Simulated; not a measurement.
Species: the curium ion Cm+. Configuration: [Rn] 5f7 7s2. Calculated with a radial shooting solver on a logarithmic mesh with Libxc functionals: Dirac Kohn-Sham, B86b exchange with PBE correlation, spin-unpolarised, spherical densities, finite nucleus; open shells fill j = l - 1/2 first; Fermi nuclear charge, rms radius 5.8153 fm.

Spin-orbit splittings of the eigenvalues, e(l+1/2) - e(l-1/2), with zeta = 2 splitting/(2l+1) and mean radii in bohr:

shell  occ.  splitting (eV)  zeta (eV)  <r> j=l-1/2  <r> j=l+1/2
2p        6            4740       3160      0.04254      0.05333
3p        6            1104      736.2       0.1292       0.1486
3d       10           218.5      87.40       0.1278       0.1334
4p        6           294.0      196.0       0.2961       0.3337
4d       10           53.29      21.31       0.3287       0.3397
4f       14           14.39      4.110       0.3250       0.3303
5p        6           73.12      48.75       0.6354       0.7150
5d       10           10.92      4.367       0.7901       0.8177
5f        7           1.392     0.3977        1.209        1.247
6p        6           11.91      7.943        1.499        1.746
6d        0          0.7404     0.2962        2.667        2.818
7p        0           1.208     0.8054        4.242        4.854

Timing: the run behind this took 0.31 s (wall time) on one thread (processor not recorded).
